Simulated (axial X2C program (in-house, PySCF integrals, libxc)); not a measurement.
**Spin–orbit effects down a group: molecules with Li, CCSD**

Computed with an in-house relativistic program for diatomic molecules, spin-free (one-electron X2C) or two-component (2c: spin–orbit coupling with atomic mean-field Coulomb and Gaunt terms, which also bring small scalar terms), in Dyall basis sets with cores contracted in-house; open shells are unrestricted.

Basis sets: Cs dyall-cv3z, Fr dyall-cv3z, H dyall-v3z, K dyall-cv3z, Li dyall-cv3z, Na dyall-cv3z, Rb dyall-cv3z. Frozen shells (counts by l): LiH Li 1s, H none, 2 electrons correlated; LiNa Na 1s, Li 1s, 10 electrons correlated; LiK K 2s1p, Li 1s, 10 electrons correlated; LiRb Rb 3s2p1d, Li 1s, 10 electrons correlated; LiCs Cs 4s3p2d, Li 1s, 10 electrons correlated; LiFr Fr 5s4p3d1f, Li 1s, 10 electrons correlated. Coupled cluster in natural virtuals with an MP2 remainder. Where the outer core of a metal is frozen, bonds come out longer and ionisation energies lower. Frozen cores can differ along the series, which adds to the trend.

```json
{"molecule": "LiH", "spin-free state": "M_S = 0, Λ = 0", "Re (Å)": "1.606", "ωe (cm⁻¹)": "1396.0", "De (eV)": "2.47", "2c state": "Ω = 0", "Re 2c (Å)": "1.606", "ωe 2c (cm⁻¹)": "1396.0", "De 2c (eV)": "2.47"}
{"molecule": "LiNa", "spin-free state": "M_S = 0, Λ = 0", "Re (Å)": "2.910", "ωe (cm⁻¹)": "254.8", "De (eV)": "0.85", "2c state": "Ω = 0", "Re 2c (Å)": "2.910", "ωe 2c (cm⁻¹)": "254.8", "De 2c (eV)": "0.85"}
{"molecule": "LiK", "spin-free state": "M_S = 0, Λ = 0", "Re (Å)": "3.349", "ωe (cm⁻¹)": "212.0", "De (eV)": "0.74", "2c state": "Ω = 0", "Re 2c (Å)": "3.349", "ωe 2c (cm⁻¹)": "212.0", "De 2c (eV)": "0.74"}
{"molecule": "LiRb", "spin-free state": "M_S = 0, Λ = 0", "Re (Å)": "3.505", "ωe (cm⁻¹)": "195.5", "De (eV)": "0.69", "2c state": "Ω = 0", "Re 2c (Å)": "3.506", "ωe 2c (cm⁻¹)": "197.1", "De 2c (eV)": "0.69"}
{"molecule": "LiCs", "spin-free state": "M_S = 0, Λ = 0", "Re (Å)": "3.724", "ωe (cm⁻¹)": "184.0", "De (eV)": "0.68", "2c state": "Ω = 0", "Re 2c (Å)": "3.723", "ωe 2c (cm⁻¹)": "185.3", "De 2c (eV)": "0.68"}
{"molecule": "LiFr", "spin-free state": "M_S = 0, Λ = 0", "Re (Å)": "3.732", "ωe (cm⁻¹)": "182.6", "De (eV)": "0.63", "2c state": "Ω = 0", "Re 2c (Å)": "3.721", "ωe 2c (cm⁻¹)": "183.7", "De 2c (eV)": "0.63"}
```

Each entry is the lowest single determinant of a limited PBE0 search at one distance. De goes to single-determinant-based atoms at the same level (for ions the charge split of lowest energy) and is withheld (n/a) where an atom does not fit its ground term or J level. Main or longest-lived isotopes.

Timing: 12 timed runs behind this (inputs of 2 atoms) took 0.44 to 31 s of wall time each (median 17 s), on one thread of various Arm Neoverse and Intel Xeon processors. The hosts were shared with other jobs.
